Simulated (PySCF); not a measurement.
Isomers of C5H16Si2, one conformer each; single-point electronic energies without zero-point terms and without any empirical dispersion term.

All values: PBE0/pcSseg-1 (PySCF, non-relativistic), each on one gas-phase PBE0-D3(BJ)/def2-SVP geometry that isn't relaxed in the solvent. The solvent is an IEF-PCM continuum (cavity from Bondi-type radii × 1.2). The model holds no explicit solvent molecules, cavitation or dispersion.

```
                   isomer  relative energy, gas (kcal/mol)  dipole (D)
`CC[C@H](C)[SiH2]C[SiH3]`                              0.0        0.73
    `C(C[SiH2]CCC)[SiH3]`                              3.5        1.38
      `CCCCC[SiH2][SiH3]`                              3.6        1.06
    `CC(C)[SiH2]CC[SiH3]`                              3.7        0.77
```

Problem. How do the relative energies look in acetonitrile (ε = 35.69)?

Solution. 
| isomer | relative energy, solvent (kcal/mol) | E(solvent) − E(gas) (kcal/mol) | dipole in solvent (D) |
| --- | --- | --- | --- |
| `CC[C@H](C)[SiH2]C[SiH3]` | 0.0 | -1.2 | 0.95 |
| `C(C[SiH2]CCC)[SiH3]` | 3.5 | -1.3 | 1.85 |
| `CCCCC[SiH2][SiH3]` | 3.9 | -0.9 | 1.25 |
| `CC(C)[SiH2]CC[SiH3]` | 3.6 | -1.3 | 0.98 |

The lowest stays, but the order above it changes. Conformers: `[CH3:1][CH2:2][C@H:3]([CH3:4])[SiH2:5][CH2:6][SiH3:7]` with C1–C2–C3–C4 -63°, C2–C3–Si5–C6 51°, C3–Si5–C6–Si7 58°; `[CH3:1][CH2:2][CH2:3][SiH2:4][CH2:5][CH2:6][SiH3:7]` with C1–C2–C3–Si4 -179°, C2–C3–Si4–C5 180°, C3–Si4–C5–C6 171°, Si4–C5–C6–Si7 64°; `[CH3:1][CH2:2][CH2:3][CH2:4][CH2:5][SiH2:6][SiH3:7]` with C1–C2–C3–C4 180°, C2–C3–C4–C5 180°, C3–C4–C5–Si6 180°, C4–C5–Si6–Si7 -56°; `[CH3:1][CH:2]([CH3:3])[SiH2:4][CH2:5][CH2:6][SiH3:7]` with C1–C2–Si4–C5 180°, C2–Si4–C5–C6 57°, Si4–C5–C6–Si7 179°. The gains span 0.4 kcal/mol, the gas-phase energies 3.7 kcal/mol.

Timing: 8 timed runs behind this (PBE0/pcSseg-1 NMR shielding; inputs of 23 atoms) took 66 to 88 s of wall time each (median 77 s), on one thread of Arm Neoverse N1 or Intel Xeon at 2.7 GHz. The hosts were shared with other jobs.
